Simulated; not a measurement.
**Molecular dynamics of CH5NSi2**

The input (input.yaml):

```yaml
crystal:
  periodic: [false, false, false]
  atoms:
    - { symbol: "N", position_ang: [1.68951, 1.048938, -1.717141] }
    - { symbol: C, position_ang: [0.827452, 1.024704, -0.865336] }
    - { symbol: Si, position_ang: [-0.08783, 1.245844, 0.743287] }
    - { symbol: Si, position_ang: [-0.659288, -1.076798, 1.017238] }
    - { symbol: H, position_ang: [1.884856, 0.70656, -2.65229] }
    - { symbol: H, position_ang: [-1.342675, 1.873637, 0.104143] }
    - { symbol: H, position_ang: [-1.560049, -1.676554, -0.049825] }
    - { symbol: H, position_ang: [0.611037, -1.905834, 1.069159] }
    - { symbol: H, position_ang: [-1.363014, -1.240507, 2.350766] }
basis:
  gaussian: { orbitals: "6-31G" }
hamiltonian:
  xc: pbe
  dispersion: d4
md:
  timestep: 0.5
  n_steps: 150
  ensemble: nve
  temperature: 500.0
  initial_velocities: maxwell_boltzmann
  seed: 698121
```

Command:

```bash
$ dft run input.yaml --threads 1 --pin off --max-ram 2048MiB --backend cpu --events-out ev --progress --plain --runs-dir out
```

It starts from a relaxed structure.

Output, in part (step lines, the closing report, with atoms numbered from 0):

```
md step     0: t =     0.00 fs  T =   500.0 K  F+E_penalty+E_count = -18347.40803305 eV  E_kin = 0.452410 eV  conserved = -18346.95562305 eV  (26 SCF iters)
[... lines left out ...]
Total energy: -18347.20265641 eV, -674.2472614425 hartree
Atom 0 at     1.573942     0.732122    -1.646023 Å, force     1.179724     0.400723    -0.380675 eV/Å
Atom 1 at     0.860582     1.060637    -0.730633 Å, force    -0.119376    -0.425019     0.157415 eV/Å
Atom 2 at    -0.181480     1.386110     0.782396 Å, force    -0.628323    -0.122378    -0.493981 eV/Å
Atom 3 at    -0.560950    -1.072422     0.892339 Å, force     0.412533     0.311730     0.243586 eV/Å
Atom 4 at     2.529225     0.909722    -1.997696 Å, force    -0.658700    -0.181318     0.039913 eV/Å
Atom 5 at    -1.322787     1.762893    -0.274729 Å, force     0.202885    -0.035663     0.551772 eV/Å
Atom 6 at    -1.996761    -1.453167     0.897144 Å, force    -0.591368     0.027904     0.084804 eV/Å
Atom 7 at     0.047556    -1.927143    -0.180933 Å, force     0.216495     0.009078    -0.328503 eV/Å
Atom 8 at     0.053450    -1.590756     2.175144 Å, force    -0.013869     0.014943     0.125671 eV/Å
Dipole moment:     0.560894     0.088716    -0.446857 e Å
```

The steps, from the saved trajectory:

```
time (fs)  T (K)  potential energy less start (eV)  conserved less start (meV/atom)
        0    500                             0.000                             0.00
      2.5    404                             0.088                             0.09
        5    334                             0.151                             0.09
      7.5    347                             0.139                             0.06
       10    306                             0.175                             0.03
     12.5    201                             0.272                             0.13
       15    255                             0.222                             0.06
     17.5    290                             0.190                             0.02
       20    217                             0.257                             0.12
     22.5    259                             0.218                             0.06
       25    323                             0.160                             0.05
     27.5    291                             0.189                             0.06
       30    271                             0.208                             0.10
     32.5    343                             0.143                             0.03
       35    312                             0.170                             0.05
     37.5    249                             0.228                             0.12
       40    312                             0.170                             0.03
     42.5    307                             0.175                             0.06
       45    240                             0.236                             0.09
     47.5    258                             0.220                             0.07
       50    282                             0.198                             0.04
     52.5    223                             0.251                             0.08
       55    214                             0.260                             0.10
     57.5    285                             0.195                             0.02
       60    243                             0.233                             0.08
     62.5    213                             0.261                             0.08
       65    249                             0.228                             0.06
     67.5    249                             0.228                             0.05
       70    200                             0.272                             0.10
     72.5    241                             0.235                             0.06
       75    273                             0.205                             0.05
```

All steps were run. The conserved energy stayed within 0.14 meV per atom of its start (net change 0.051 meV per atom), so the integration is sound. Over the second half the temperature averaged 0.50 of the 500 K drawn at the start: a run that starts near a minimum puts about half its kinetic energy into the potential. A run of 0.075 ps of so small a system gives no equilibrium averages. Limits of this set-up: no polarisation functions.

The same pairs are bonded in the first frame and the last. Pairs count as bonded within 1.25 times the sum of covalent radii (0.12 Å more for H–H).

Last frame:

```xyz
9
Properties=species:S:1:pos:R:3
N 1.574 0.732 -1.646
C 0.861 1.061 -0.731
Si -0.181 1.386 0.782
Si -0.561 -1.072 0.892
H 2.529 0.910 -1.998
H -1.323 1.763 -0.275
H -1.997 -1.453 0.897
H 0.048 -1.927 -0.181
H 0.053 -1.591 2.175
```

Run time: 5 min on 1 thread of Arm Neoverse V2 (shared host), peak memory 0.1 GiB.
